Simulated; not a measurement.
The numbers below are computed, except where a source is named.
All-electron atom: Rg in [Rn] 5f14 6d8 7s1 7d2 (a chosen configuration; the ground configuration is not known).

Level of theory: scalar-relativistic Kohn-Sham, r2SCAN, spin-polarised, spherical densities, finite nucleus; open shells are filled with parallel spins first (spin-orbit coupling, left out, can overturn this in heavy ions); meta-GGA in the generalised Kohn-Sham scheme; Fermi nuclear charge, rms radius 6.05 fm (estimated from 0.836 A^(1/3) + 0.57 fm) (a radial shooting solver on a logarithmic mesh with Libxc functionals).

Energy parts (eV):
total: -1245906.11
kinetic: 1635935.65
electron-nucleus: -3307631.07
Hartree: 444016.14
exchange-correlation: -18226.83

Orbitals (lengths in bohr, moments of r in powers of bohr; r(90%) holds 90 % of the orbital's charge):
[
 {"orbital": "1s up", "occ.": "1", "eigenvalue (eV)": "-187681.7", "<1/r>": "182.8", "r(90%)": "0.0190", "<r^4>": "6.598e-08"},
 {"orbital": "1s down", "occ.": "1", "eigenvalue (eV)": "-187681.7", "<1/r>": "182.8", "r(90%)": "0.0190", "<r^4>": "6.598e-08"},
 {"orbital": "2s up", "occ.": "1", "eigenvalue (eV)": "-38085.10", "<1/r>": "43.18", "r(90%)": "0.0663", "<r^4>": "8.077e-06"},
 {"orbital": "2s down", "occ.": "1", "eigenvalue (eV)": "-38084.98", "<1/r>": "43.18", "r(90%)": "0.0663", "<r^4>": "8.077e-06"},
 {"orbital": "2p up", "occ.": "3", "eigenvalue (eV)": "-28804.31", "<1/r>": "30.99", "r(90%)": "0.0692", "<r^4>": "9.651e-06"},
 {"orbital": "2p down", "occ.": "3", "eigenvalue (eV)": "-28804.20", "<1/r>": "30.99", "r(90%)": "0.0692", "<r^4>": "9.651e-06"},
 {"orbital": "3s up", "occ.": "1", "eigenvalue (eV)": "-10204.73", "<1/r>": "15.42", "r(90%)": "0.161", "<r^4>": "0.0002871"},
 {"orbital": "3s down", "occ.": "1", "eigenvalue (eV)": "-10204.70", "<1/r>": "15.42", "r(90%)": "0.161", "<r^4>": "0.0002870"},
 {"orbital": "3p up", "occ.": "3", "eigenvalue (eV)": "-7720.143", "<1/r>": "12.13", "r(90%)": "0.178", "<r^4>": "0.0004213"},
 {"orbital": "3p down", "occ.": "3", "eigenvalue (eV)": "-7720.108", "<1/r>": "12.13", "r(90%)": "0.178", "<r^4>": "0.0004213"},
 {"orbital": "3d up", "occ.": "5", "eigenvalue (eV)": "-6177.443", "<1/r>": "10.92", "r(90%)": "0.169", "<r^4>": "0.0003402"},
 {"orbital": "3d down", "occ.": "5", "eigenvalue (eV)": "-6177.362", "<1/r>": "10.92", "r(90%)": "0.169", "<r^4>": "0.0003402"},
 {"orbital": "4s up", "occ.": "1", "eigenvalue (eV)": "-2912.716", "<1/r>": "6.737", "r(90%)": "0.333", "<r^4>": "0.005364"},
 {"orbital": "4s down", "occ.": "1", "eigenvalue (eV)": "-2912.615", "<1/r>": "6.737", "r(90%)": "0.333", "<r^4>": "0.005364"},
 {"orbital": "4p up", "occ.": "3", "eigenvalue (eV)": "-2107.094", "<1/r>": "5.512", "r(90%)": "0.376", "<r^4>": "0.008624"},
 {"orbital": "4p down", "occ.": "3", "eigenvalue (eV)": "-2107.017", "<1/r>": "5.512", "r(90%)": "0.376", "<r^4>": "0.008624"},
 {"orbital": "4d up", "occ.": "5", "eigenvalue (eV)": "-1517.424", "<1/r>": "4.929", "r(90%)": "0.397", "<r^4>": "0.01053"},
 {"orbital": "4d down", "occ.": "5", "eigenvalue (eV)": "-1517.323", "<1/r>": "4.929", "r(90%)": "0.397", "<r^4>": "0.01053"},
 {"orbital": "4f up", "occ.": "7", "eigenvalue (eV)": "-966.5043", "<1/r>": "4.565", "r(90%)": "0.390", "<r^4>": "0.009680"},
 {"orbital": "4f down", "occ.": "7", "eigenvalue (eV)": "-966.4004", "<1/r>": "4.565", "r(90%)": "0.390", "<r^4>": "0.009679"},
 {"orbital": "5s up", "occ.": "1", "eigenvalue (eV)": "-754.2934", "<1/r>": "3.167", "r(90%)": "0.650", "<r^4>": "0.07944"},
 {"orbital": "5s down", "occ.": "1", "eigenvalue (eV)": "-754.0313", "<1/r>": "3.167", "r(90%)": "0.650", "<r^4>": "0.07946"},
 {"orbital": "5p up", "occ.": "3", "eigenvalue (eV)": "-489.1552", "<1/r>": "2.605", "r(90%)": "0.755", "<r^4>": "0.1434"},
 {"orbital": "5p down", "occ.": "3", "eigenvalue (eV)": "-488.9333", "<1/r>": "2.604", "r(90%)": "0.755", "<r^4>": "0.1434"},
 {"orbital": "5d up", "occ.": "5", "eigenvalue (eV)": "-275.2212", "<1/r>": "2.225", "r(90%)": "0.868", "<r^4>": "0.2484"},
 {"orbital": "5d down", "occ.": "5", "eigenvalue (eV)": "-275.0091", "<1/r>": "2.225", "r(90%)": "0.868", "<r^4>": "0.2480"},
 {"orbital": "5f up", "occ.": "7", "eigenvalue (eV)": "-78.6129", "<1/r>": "1.780", "r(90%)": "1.10", "<r^4>": "0.6566"},
 {"orbital": "5f down", "occ.": "7", "eigenvalue (eV)": "-78.2685", "<1/r>": "1.783", "r(90%)": "1.10", "<r^4>": "0.6446"},
 {"orbital": "6s up", "occ.": "1", "eigenvalue (eV)": "-142.2137", "<1/r>": "1.431", "r(90%)": "1.35", "<r^4>": "1.458"},
 {"orbital": "6s down", "occ.": "1", "eigenvalue (eV)": "-141.5790", "<1/r>": "1.436", "r(90%)": "1.34", "<r^4>": "1.432"},
 {"orbital": "6p up", "occ.": "3", "eigenvalue (eV)": "-72.0855", "<1/r>": "1.095", "r(90%)": "1.71", "<r^4>": "3.770"},
 {"orbital": "6p down", "occ.": "3", "eigenvalue (eV)": "-70.7199", "<1/r>": "1.105", "r(90%)": "1.69", "<r^4>": "3.621"},
 {"orbital": "6d up", "occ.": "5", "eigenvalue (eV)": "-19.8656", "<1/r>": "0.7566", "r(90%)": "2.53", "<r^4>": "17.76"},
 {"orbital": "6d down", "occ.": "3", "eigenvalue (eV)": "-17.6253", "<1/r>": "0.7643", "r(90%)": "2.52", "<r^4>": "17.71"},
 {"orbital": "7s up", "occ.": "1", "eigenvalue (eV)": "-19.4227", "<1/r>": "0.5623", "r(90%)": "3.26", "<r^4>": "49.70"},
 {"orbital": "7s down", "occ.": "0", "eigenvalue (eV)": "-16.7083", "<1/r>": "0.5511", "r(90%)": "3.34", "<r^4>": "54.20"},
 {"orbital": "7d up", "occ.": "2", "eigenvalue (eV)": "-1.2288", "<1/r>": "0.1683", "r(90%)": "10.7", "<r^4>": "5465"}
]

The highest occupied level is 7d up at -1.229 eV. The configuration is held as typed, so some empty levels lie below it. Summed over all electrons, <r^2> = 178.7 bohr^2, which gives a Langevin (diamagnetic) susceptibility term of -142 x 10^-6 cm^3/mol. The density falls to 0.001 e/bohr^3 at r = 4.95 bohr. The electron density at the nucleus is 3.695e+07 e/bohr^3 (large components only).

Time and hardware: the calculation behind this took 0.51 s on one thread (processor not recorded).
